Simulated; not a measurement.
Reactions of `CBO[SiH2][SiH3]`.

Gas-phase electronic energies from the program, PBE0-D4/def2-TZVP geometries. CCSD(T)/CBS adds triple-zeta CCSD(T) − MP2 to the extrapolated MP2 energy (def2 sets, frozen cores). This one scheme is used for every species, atoms too. Functionals use def2-TZVPP. No spin–orbit coupling; open shells (•) take unrestricted orbitals. Spin–orbit coupling would lower the free atoms: a little for B, C, O, Si. Bonds to Ge are less sure, by a few kJ/mol each and by 10 to 20 or more in all where they break to atoms, as the def2 sets lack core-valence functions. Scalar relativity is left out up to krypton. One conformer a species, not always the lowest.

```json
{"reaction": "`CBO[SiH2][SiH3]` + H–F → `FBO[SiH2][SiH3]` + CH₄", "PBE0-D4 (eV)": "-1.59", "r2SCAN-D4 (eV)": "-1.70", "MP2/CBS(def2) (eV)": "-1.58"}
{"reaction": "`CBO[SiH2][SiH3]` + `CB(C)O` → `CB(O)[SiH2][SiH3]` + `CBOC`", "PBE0-D4 (eV)": "1.77", "r2SCAN-D4 (eV)": "1.87", "MP2/CBS(def2) (eV)": "2.04"}
{"reaction": "`CBO[SiH2][SiH3]` + `O[SiH2]F` → `F[SiH2]O[SiH2][SiH3]` + `CBO`", "PBE0-D4 (eV)": "-0.25", "r2SCAN-D4 (eV)": "-0.25", "MP2/CBS(def2) (eV)": "-0.24"}
{"reaction": "`CBO[SiH2][SiH3]` + `[CH3][GeH2][AlH][Cl]` → `[SiH3][SiH2]OBCl` + `[CH3][AlH][GeH2][CH3]`", "PBE0-D4 (eV)": "0.82", "r2SCAN-D4 (eV)": "0.83", "MP2/CBS(def2) (eV)": "0.85"}
{"reaction": "`CBO[SiH2][SiH3]` + `O[SiH3]` → `[SiH3]O[SiH2][SiH3]` + `CBO`", "PBE0-D4 (eV)": "-0.27", "r2SCAN-D4 (eV)": "-0.27", "MP2/CBS(def2) (eV)": "-0.26"}
{"reaction": "`CBO[SiH2][SiH3]` → B• + C• + 9 H• + O• + 2 Si•", "PBE0-D4 (eV)": "50.94", "r2SCAN-D4 (eV)": "51.37", "MP2/CBS(def2) (eV)": "51.48"}
{"reaction": "`CBO[SiH2][SiH3]` + H₂O → `OBO[SiH2][SiH3]` + CH₄", "PBE0-D4 (eV)": "-1.47", "r2SCAN-D4 (eV)": "-1.54", "MP2/CBS(def2) (eV)": "-1.46"}
{"reaction": "`CBO[SiH2][SiH3]` + `O=C[BH][GeH3]` → `[SiH3][SiH2][BH][GeH3]` + `CBOC=O`", "PBE0-D4 (eV)": "0.58", "r2SCAN-D4 (eV)": "0.68", "MP2/CBS(def2) (eV)": "0.82"}
{"reaction": "`CBO[SiH2][SiH3]` + `C=CC(=O)O` → `OBO[SiH2][SiH3]` + `C=CC(C)=O`", "PBE0-D4 (eV)": "-0.91", "r2SCAN-D4 (eV)": "-0.92", "MP2/CBS(def2) (eV)": "-1.04"}
{"reaction": "`CBO[SiH2][SiH3]` + H–F → `CBO[SiH2]F` + SiH₄", "PBE0-D4 (eV)": "-1.48", "r2SCAN-D4 (eV)": "-1.66", "MP2/CBS(def2) (eV)": "-1.71"}
```

Q: Give the CCSD(T)/CBS values in the same order. (Estimate.)

A: Computed: -1.59, 1.93, -0.25, 0.85, -0.26, 51.22, -1.46, 0.76, -1.02, -1.66 eV.

Largest T1 diagnostic: 0.018, for `O=C[BH][GeH3]`.

Wall-clock times of runs on species here (2 to 14 atoms): PBE0-D4/def2-TZVPP single point (24 runs), 0.15 to 5.5 s each; r2SCAN-D4/def2-TZVPP single point (24 runs), 0.45 to 7 s each; PBE0-D4/def2-TZVP relaxation (24 runs), 0.76 s to 3.9 min each; PBE0-D4/def2-TZVP vibrational analysis (16 runs), 0.8 s to 4.1 min each; CCSD(T)/def2-TZVPP single point (24 runs), 0.25 s to 18 min each. They ran on 2 to 4 threads of various AMD EPYC, Arm Neoverse and Intel Xeon processors (where recorded). Some hosts were shared, and the program was a development build.
